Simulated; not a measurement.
Md20+, configuration [Hg] 5f1. Calculated with a radial shooting solver on a logarithmic mesh with Libxc functionals: Dirac Kohn-Sham, exchange-only PBE, spin-unpolarised, spherical densities, finite nucleus; open shells fill j = l - 1/2 first; Fermi nuclear charge, rms radius 5.89 fm (estimated from 0.836 A^(1/3) + 0.57 fm).

Radial electron density D(r) = 4 pi r^2 rho(r):

r (bohr)  D(r) (e/bohr)
0.001142          45.23
0.001308          52.69
0.001511          61.57
0.001731          70.89
0.001983          81.07
0.002272          92.00
0.002624          104.2
0.003006          116.0
0.003444          127.7
0.003977          139.5
0.004557          149.4
0.005221          157.6
0.006029          163.6
0.006908          166.3
0.007914          166.0
0.00914           162.6
0.01047           157.1
0.012             150.9
0.01385           145.5
0.01587           143.6
0.01819           146.4
0.021             155.4
0.02406           168.4
0.02757           183.0
0.03184           195.5
0.03648           200.2
0.04179           195.9
0.04788           184.3
0.05529           170.4
0.06335           163.8
0.07258           168.5
0.08382           183.2
0.09603           196.2
0.11              196.3
0.1271            177.6
0.1456            150.7
0.1668            131.0
0.1926            129.8
0.2207            141.6
0.2528            148.5
0.292             135.8
0.3345            107.3
0.3832            77.49
0.4426            57.98
0.5071            51.30
0.5809            47.96
0.6709            40.83
0.7686            30.38
0.8806            19.63
1.009             11.14
1.165             5.269
1.335             2.179
1.529            0.7154
1.766            0.1585
2.024           0.02610
2.318          0.002788
2.677         0.0001519

D(r) has 4 maxima, at r = 0.00731, 0.0365, 0.103, 0.251 bohr, and minima at 0.0157, 0.0644, 0.181 bohr, inside which lie 2.13, 10.78, 30.19 electrons.

The run behind this took 0.23 s (wall time) on one thread (processor not recorded).
